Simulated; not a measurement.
Start from `C[SiH]([AlH2])[SbH2]` and change one atom or group to get `C[SiH](O)[SbH2]`.

PBE0-D4/def2-TZVP geometries, multiplicity 1. Each molecule was computed in one conformer, which needn't be the lowest.

Elements past krypton have def2 core potentials.

```json
{"property": "LUMO energy (B3LYP/def2-TZVPP) / eV", "`C[SiH]([AlH2])[SbH2]`": "-1.47"}
{"property": "HOMO energy (PBE0/def2-TZVPP) / eV", "`C[SiH]([AlH2])[SbH2]`": "-6.42"}
{"property": "HOMO energy (B3LYP/def2-TZVPP) / eV", "`C[SiH]([AlH2])[SbH2]`": "-6.23"}
{"property": "HOMO–LUMO gap (B3LYP/def2-TZVPP) / eV", "`C[SiH]([AlH2])[SbH2]`": "4.76"}
{"property": "size of the dipole moment (B3LYP/def2-TZVPP) / D", "`C[SiH]([AlH2])[SbH2]`": "2.03"}
{"property": "LUMO energy (PBE0/def2-TZVPP) / eV", "`C[SiH]([AlH2])[SbH2]`": "-1.29"}
```

Problem. What does the change do to each property? (Estimate.)

Solution. Computed: 
```json
{"property": "LUMO energy (B3LYP/def2-TZVPP) / eV", "`C[SiH](O)[SbH2]`": "-0.47", "shift": "1.00"}
{"property": "HOMO energy (PBE0/def2-TZVPP) / eV", "`C[SiH](O)[SbH2]`": "-6.91", "shift": "-0.49"}
{"property": "HOMO energy (B3LYP/def2-TZVPP) / eV", "`C[SiH](O)[SbH2]`": "-6.73", "shift": "-0.50"}
{"property": "HOMO–LUMO gap (B3LYP/def2-TZVPP) / eV", "`C[SiH](O)[SbH2]`": "6.25", "shift": "1.49"}
{"property": "size of the dipole moment (B3LYP/def2-TZVPP) / D", "`C[SiH](O)[SbH2]`": "1.88", "shift": "-0.15"}
{"property": "LUMO energy (PBE0/def2-TZVPP) / eV", "`C[SiH](O)[SbH2]`": "-0.25", "shift": "1.04"}
```

With PBE0 the HOMO falls by 0.49 eV and the LUMO rises by 1.04 eV, so the gap widens by about 1.53 eV. PBE moves the HOMO by -0.41 eV and ωB97M-V by -0.63 eV. Dipoles are sizes alone; their direction can turn.

B3LYP here is the variant with VWN-RPA as its local correlation; programs differ in this.

Spin–orbit coupling is left out; it splits and shifts lone-pair levels of the heavy atoms by tenths of an eV.

Positive LUMOs are unbound, so they and the gaps depend on the basis.

Wall times of runs on species here (11 to 12 atoms): PBE0-D4/def2-TZVPP single point (2 runs), 3.5 to 5 s each; B97M-V/def2-TZVPP single point, 11 s; wB97M-V/def2-TZVPP single point (2 runs), 14 s each; PBE0-D4/def2-TZVP relaxation (2 runs), 49 s to 2.9 min each; PBE0-D4/def2-TZVP vibrational analysis, 4 min. They ran on 4 threads of Arm Neoverse V1 or virtual AMD Turin. The hosts were shared, and the program was a development build.
